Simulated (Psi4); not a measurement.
Bicyclo[1.1.0]butane, C$_{4}$H$_{6}$, singlet, geometry from GFN2-xTB, atoms displaced at random by about 0.02 Å a coordinate.

The Psi4 input:
```
memory 2 GB

molecule {
0 1
  C    -0.03417843    1.09990180    0.29380436
  C     0.00126745   -1.08605962    0.34229678
  C     0.67261427    0.02003818   -0.33937352
  C    -0.73063350   -0.01411576   -0.37025561
  H    -0.02261696    1.21439145    1.40819127
  H    -0.01883003    2.11308940   -0.17797754
  H    -0.01546728   -1.10391173    1.39098330
  H     0.01043090   -2.09647580   -0.11497858
  H     1.48895079    0.00013588   -1.11339011
  H    -1.48431443   -0.01260299   -1.12452027
}

set basis sto-3g

optimize('b3lyp')
print_variables()
```

Problem. What does this run give for the nuclear repulsion energy, dipole moment, number of basis functions, total energy at the end of the optimisation?

Solution. 
```
Quantity                                            Value
-------------------------------------------  ------------
nuclear repulsion energy                      114.6451 Eh
dipole moment                                      0.60 D
number of basis functions                              26
total energy at the end of the optimisation  -154.0480 Eh
```

Problem. Roughly what does it cost on one core?

Solution. roughly 30 core-seconds.
